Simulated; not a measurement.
Another site gives an ion 0.26 eV lower (`C=[C-]c1ccccc1`) at the level frozen-core CCSD(T)/aug-cc-pVDZ // B3LYP-D3(BJ)/def2-SVPD.

Cartesian coordinates (Å):
SMILES: c1ccccc1/C=[C-]\[H]
```xyz
15

C     -3.0111    -0.1012     1.1548
C     -2.0700     0.6025     0.4598
C     -0.6761     0.2561     0.1215
C     -0.0529    -0.9587     0.5028
C      1.2650    -1.2489     0.1632
C      2.0378    -0.3414    -0.5780
C      1.4484     0.8665    -0.9683
C      0.1265     1.1537    -0.6259
H     -2.5732    -1.0791     1.4803
H     -2.3348     1.6007     0.0589
H     -0.6427    -1.6740     1.0789
H      1.7032    -2.2000     0.4802
H      3.0723    -0.5717    -0.8429
H      2.0272     1.5930    -1.5466
H     -0.3196     2.1024    -0.9386
```
Charge -1, spin multiplicity 1.

Calculation: frozen-core CCSD(T)/aug-cc-pVDZ // B3LYP-D3(BJ)/def2-SVPD. The restricted HF reference is unstable towards unrestricted orbitals.

| Property | Result |
|---|---|
| HF energy | -306.96393 Ha |
| MP2 correlation energy | -1.10027 Ha |

Question: Estimate the CCSD correlation energy, the (T) correction, the total energy and the T1 diagnostic.

Answer: 
The CCSD correlation energy is -1.14477 Ha and the (T) correction comes out as -0.05797 Ha. The CCSD(T) total energy is -308.16667 Ha and the T1 diagnostic comes out as 0.014.
